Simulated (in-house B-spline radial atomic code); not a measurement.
Configurations of Db IV (Db3+), with energies counted from [Rn] 5f14 6d2. Method: Dirac-Hartree-Fock, average of configuration, Fermi nucleus of rms radius 5.95995 fm. Calculated with a radial B-spline atomic code at the basis-set limit. Energies include first-order Breit, QED and recoil terms.

Occupations are held fixed; configurations that lie above the ionisation limit could autoionise.

| configuration | E - E(ref) (eV) | highest orbital | its <r> (bohr) |
| --- | --- | --- | --- |
| [Rn] 5f14 6d1 9s1 | 21.59 | 9s1/2 | 8.349 |
| [Rn] 5f14 6d1 9f1 | 27.009 | 9f7/2 | 16.87 |
| [Xe] 4f14 5d10 5f14 6s2 6p5 6d2 7s1 | 40.681 | 7s1/2 | 2.652 |
| [Rn] 5f13 5g1 6d2 | 48.103 | 5g7/2 | 6.811 |
| [Rn] 5f13 6d2 8g1 | 53.422 | 8g7/2 | 21.33 |
| [Xe] 4f14 5d10 5f14 5g1 6s2 6p5 6d2 | 64.537 | 5g7/2 | 6.808 |

Question: Order these further configurations by energy, lowest first.
A. [Rn] 5f13 6d2 6g1
B. [Rn] 5f14 6d1 8s1
C. [Rn] 5f14 6d1 10g1
D. [Xe] 4f13 5d10 5f14 6s2 6p6 6d2 7p1
E. [Rn] 5f13 6d2 7p1

Answer: B (15.355 eV), C (29.276 eV), E (32.874 eV), A (50.765 eV), D (747.95 eV).

Question: How far above the reference does [Rn] 5f14 6d1 7g1 lie?

Answer: 27 eV; its least bound orbital is 7g7/2 with <r> = 15.77 bohr.

Question: How far above the reference does [Xe] 4f13 5d10 5f14 6s2 6p6 6d2 9p1 lie?

Answer: 763.59 eV; its least bound orbital is 9p3/2 with <r> = 9.828 bohr.

Time and hardware: 14 timed runs behind this took 1.9 to 8.2 s of wall time each (median 2.8 s), on one thread (processor not recorded).
